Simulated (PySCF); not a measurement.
Species: C3H7ClGeO2.
Atom-mapped SMILES: `[Cl:1][CH2:2][GeH:3]1[O:4][CH2:5][CH2:6][O:7]1` (hydrogens: H8, H9 on C2; H10 on Ge3; H11, H12 on C5; H13, H14 on C6)

Structure used (PBE0-D3(BJ)/def2-SVP), in Å, numbered top down from 1:
```xyz
14
C3H7ClGeO2 angstrom
Cl     3.722   -0.908   -0.106
C      2.295    0.142   -0.291
Ge     0.637   -0.810    0.123
O     -0.358   -0.014    1.384
C     -1.406    0.685    0.745
C     -1.756   -0.040   -0.557
O     -0.556   -0.467   -1.169
H      2.402    1.005    0.382
H      2.252    0.508   -1.327
H      0.851   -2.291    0.452
H     -1.095    1.725    0.525
H     -2.276    0.730    1.421
H     -2.298    0.625   -1.248
H     -2.407   -0.910   -0.342
```

The closed-shell ground state was solved at several levels (PySCF, density fitting, gas phase). Relativistic effects, spin–orbit coupling among them, are left out although an element past zinc is present.

| level | basis functions | HOMO (eV) | LUMO (eV) | gap (eV) | dipole (D) |
| --- | --- | --- | --- | --- | --- |
| PBE0/pcSseg-1 | 185 | -7.86 | 0.22 | 8.08 | 1.88 |
| B3LYP/def2-SVPD | 227 | -7.67 | -0.35 | 7.32 | 1.63 |

Question: What might wB97X-D/pcSseg-1 (185 basis functions) give for the same quantities?

Answer: HOMO -9.80 eV, LUMO 2.03 eV, gap 11.83 eV, dipole 1.96 D.

Question: Over all these levels, which gives the widest orbital gap and which the narrowest?

Answer: wB97X-D/pcSseg-1 (range-separated hybrid) has the widest, 11.83 eV, and B3LYP/def2-SVPD (global hybrid, 20 % exact exchange) the narrowest, 7.32 eV. Functional and basis both differ between the two, so the spread mixes both effects.

Question: How far do the dipole and the HOMO energy spread over the levels?

Answer: The dipole runs from 1.63 to 1.96 D (mean 1.82 D) and the HOMO from -9.80 to -7.67 eV.

One conformer stands for the species.

Wall time of the runs with 14 atoms in the input: wB97X-D/pcSseg-1 NMR shielding, 18 s; PBE0/pcSseg-1 NMR shielding, 23 s; TDDFT B3LYP/def2-SVPD, 2 min. They ran on one thread of AMD EPYC 9R45. The times give a sense of scale, and aren't a controlled comparison. The hosts were shared with other jobs, which can slow a run.
